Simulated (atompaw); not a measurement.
# Cr (Z = 24) PAW (atompaw): all-electron and pseudo phase curves

atompaw 4.2.0.5 input, output lines left out:

```
Cr 24
GGA-PBE scalarrelativistic loggrid 1500 logderivrange -5 5 251
4 4 3 0 0 0
4 0 0.5
4 1 0
3 2 5.5
0 0 0
c
c
c
v
c
v
v
v
2
2.75 2.30 2.10 2.35
y
2.5
n
n
y
0.55
n
bloechl besselshape
3 0 troulliermartins
```

The phase is arctan(r·u′/u) with u = r·R(r), unwrapped; energies in Ry, scanned from -5 to 5 Ry. A pole is an energy at which the radial function vanishes at the test radius. The pseudo phase is shifted by a multiple of π to meet the all-electron one at the reference energy, and phase errors are pseudo minus all-electron; the curves can meet again beyond the range given. Levels narrower than the energy grid can be missing from the lists of poles.

| channel | radius (bohr) | reference energy (Ry) | poles, all-electron | poles, pseudo | unbroken range about the reference energy with phases within 0.05 rad | phase error 1 Ry above the reference energy (rad) |
| --- | --- | --- | --- | --- | --- | --- |
| s | 2.77 | -0.27 | 1.59 | 1.59 | below 4.6 | -0.001 |
| p | 2.77 | -0.06 | -3.22, 2.48 | -3.22, 2.55 | below 4.4 | +0.005 |
| d | 2.77 | -0.14 | 0.05, 3.99 | 0.05, 4.32 | below 4.9 | +0.000 |

Phases in the s channel:

```tsv
E (Ry)	all-electron	pseudo
-5.00	1.402	1.397
-4.76	1.395	1.391
-4.52	1.388	1.386
-4.28	1.382	1.380
-4.04	1.375	1.373
-3.80	1.367	1.365
-3.56	1.358	1.357
-3.32	1.349	1.347
-3.08	1.338	1.336
-2.84	1.325	1.324
-2.60	1.310	1.309
-2.36	1.292	1.291
-2.12	1.270	1.269
-1.88	1.242	1.241
-1.64	1.207	1.206
-1.40	1.158	1.157
-1.16	1.089	1.088
-0.92	0.982	0.981
-0.68	0.797	0.797
-0.44	0.445	0.445
-0.20	-0.172	-0.172
0.04	-0.773	-0.773
0.28	-1.108	-1.109
0.52	-1.286	-1.287
0.76	-1.392	-1.393
1.00	-1.462	-1.463
1.24	-1.514	-1.515
1.48	-1.554	-1.555
1.72	-1.588	-1.589
1.96	-1.617	-1.618
2.20	-1.645	-1.648
2.44	-1.672	-1.672
2.68	-1.700	-1.700
2.92	-1.730	-1.730
3.16	-1.765	-1.764
3.40	-1.807	-1.804
3.64	-1.860	-1.856
3.88	-1.934	-1.927
4.12	-2.045	-2.032
4.36	-2.229	-2.204
4.60	-2.571	-2.517
4.84	-3.157	-3.072
```

The atompaw run behind this took 3.8 s of wall time on one thread (processor not recorded).
